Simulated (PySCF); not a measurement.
## A survey of ¹⁹F NMR shifts

PySCF 2.14.0 with density-fitted response routines calculation with σ from GIAO-PBE0/pcSseg-1 and coordinates at the GFN2-xTB level; non-relativistic Hamiltonian, isolated molecule, equivalent nuclei averaged, one conformer.

Shieldings were converted by a linear fit to measured shifts: ¹⁹F (scatter 6.0 ppm rms, 7.0 ppm with the 5 outliers that the fit left out vs CFCl3, solution or neat liquid, with a term for F on sp3 carbon). A few per cent of atoms miss by over 2 rms, more outside the fitted compound classes.

Problem. Give the ¹⁹F shifts of `COC[C@@](F)(OC)OC(F)(F)F`, `C[C@@]1(C(=O)F)CC[C@@H](F)[C@H]1F`, `N=C1CC(F)C1`, `N#C[C@@H](F)C#CC(=O)O`.

Solution. 
| compound | environment | δ (ppm) |
| --- | --- | --- |
| [CH3:1][O:2][CH2:3][C@@:4]([F:5])([O:6][CH3:7])[O:8][C:9]([F:10])([F:11])[F:12] | F10/11/12: fluorine of an OCF3 group (×3) | -56.7 |
| [CH3:1][O:2][CH2:3][C@@:4]([F:5])([O:6][CH3:7])[O:8][C:9]([F:10])([F:11])[F:12] | F5: fluorine on an sp3 carbon | -77.6 |
| [CH3:1][C@@:2]1([C:3](=[O:4])[F:5])[CH2:6][CH2:7][C@@H:8]([F:9])[C@H:10]1[F:11] | F5: fluorine bonded to C | 21.1 |
| [CH3:1][C@@:2]1([C:3](=[O:4])[F:5])[CH2:6][CH2:7][C@@H:8]([F:9])[C@H:10]1[F:11] | F9: fluorine on an sp3 carbon | -197.7 |
| [CH3:1][C@@:2]1([C:3](=[O:4])[F:5])[CH2:6][CH2:7][C@@H:8]([F:9])[C@H:10]1[F:11] | F11: fluorine on an sp3 carbon | -212.5 |
| N=C1CC(F)C1 | fluorine on an sp3 carbon | -175.2 |
| N#C[C@@H](F)C#CC(=O)O | fluorine on an sp3 carbon | -179.1 |

Problem. Match the shifts -70.9, -119.2, -129.3, -138.6, -174.9 ppm to `F[C@@]1([SiH3])C[SiH2]CS1`, `C=CC(=C)[C@H](OC)C(F)(F)F`, `F[C@]1(C[SiH3])[SiH2]CS1`, `C[C@@H](F)CC#N`, `[H]/N=C\C/C=C\F`.

Solution. -70.9: C=CC(=C)[C@H](OC)C(F)(F)F (fluorine of a CF3 group); -119.2: [H]/N=C\C/C=C\F (vinylic fluorine); -129.3: F[C@]1(C[SiH3])[SiH2]CS1 (fluorine on an sp3 carbon); -138.6: F[C@@]1([SiH3])C[SiH2]CS1 (fluorine on an sp3 carbon); -174.9: C[C@@H](F)CC#N (fluorine on an sp3 carbon).

Timing: 9 timed runs behind this (PBE0/pcSseg-1 NMR shielding; inputs of 11 to 20 atoms) needed 8.7 s to 2.5 min of wall time each (median 35 s), on one thread of various Arm Neoverse and Intel Xeon processors (where recorded). Some hosts were shared, so the times are rough.
